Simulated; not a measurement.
Reactions of C$_{2}$H$_{7}$InO (`[CH3][In]([CH3])[OH]`).

Gas-phase electronic energies from the program, PBE0-D4/def2-TZVP geometries. CCSD(T)/CBS is the MP2 limit (def2-TZVPP, def2-QZVPP) plus CCSD(T) − MP2 in def2-TZVPP, frozen cores. This one scheme is used for every species. DFT in def2-TZVPP. def2 core potentials past Kr. For Br, In outer-core shells are correlated without core-valence functions, which leaves a few kJ/mol of doubt a bond. Scalar relativity is left out up to krypton. One conformer a species, not always the lowest.

```csv
reaction,ωB97X-V (kJ/mol)
`[CH3][In]([CH3])[OH]` + `C=NCC` → trimethylindium + `C=NCO`,101
`[CH3][In]([CH3])[OH]` + H–F → `[CH3][In]([OH])[F]` + CH₄,-97
`[CH3][In]([CH3])[OH]` + `OBCBr` → `[CH3][In]([OH])[Br]` + `CCBO`,-170
`[CH3][In]([CH3])[OH]` + H₂ → `[CH3][InH][CH3]` + H₂O,28
`[CH3][In]([CH3])[OH]` → `[CH3][InH][CH2]O`,160
`[CH3][In]([CH3])[OH]` + HCl → `[CH3][In]([OH])[Cl]` + CH₄,-149
`[CH3][In]([CH3])[OH]` + `N#[C][In]([F])[Cl]` → `[CH3][In]([OH])[Cl]` + `[CH3][In]([F])[C]#N`,-40
`[CH3][In]([CH3])[OH]` + `[NH2][AlH][Cl]` → `[CH3][In]([NH2])[OH]` + `[CH3][AlH][Cl]`,66
`[CH3][In]([CH3])[OH]` + tert-butanol → `[CH3][In]([CH3])[C](C)(C)C` + hydrogen peroxide,369
```

(1) Give the CCSD(T)/CBS values in the same order. (Estimate.)

Largest T1 diagnostic: 0.016, for `[CH3][In]([OH])[F]`.

Answers

(1) Computed: 109, -86, -165, 34, 176, -144, -39, 67, 372 kJ/mol.

Wall times of runs on species here: PBE0-D4/def2-TZVP vibrational analysis (21 runs), 0.15 s to 6 min each. They ran on 2 to 4 threads of various AMD EPYC and Arm Neoverse processors (where recorded), plus one NVIDIA H100 GPU for one of the runs. Some shared hosts and GPUs; development build.
